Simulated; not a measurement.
Se2.75+, 31.25 electrons, occupied as [Ar] 3d10 4s2 4p(up 0.75, down 0.5) (fractional occupations, a model configuration). Calculated with a radial shooting solver on a logarithmic mesh with Libxc functionals: non-relativistic Kohn-Sham, r2SCAN, spin-polarised, spherical densities, point nucleus; meta-GGA in the generalised Kohn-Sham scheme.

Normalised radial functions P(r) = r R(r), r in bohr:

```
   r/bohr * 3p down (the largest magnitude, 1.41, reaches the edge; | marks zero)
 0.006326                             *
 0.009437                             |*
  0.01397                             |*
  0.02083                             |  *
  0.03108                             |    *
    0.046                             |       *
  0.06862                             |           *
   0.1024                             |             *
   0.1515                             |          *
    0.226                           * |
   0.3372          *                  |
    0.499  *                          |
   0.7444         *                   |
    1.111                     *       |
    1.644                           * |
    2.452                             *
    3.658                             *
    5.413                             *
```

3p down: eigenvalue -188.12 eV, 1 radial node at r = 0.217 bohr, <r> = 0.593 bohr, 90 % of the charge inside 0.906 bohr.

Cost: the run behind this took 0.28 s (wall time) on one thread (processor not recorded).
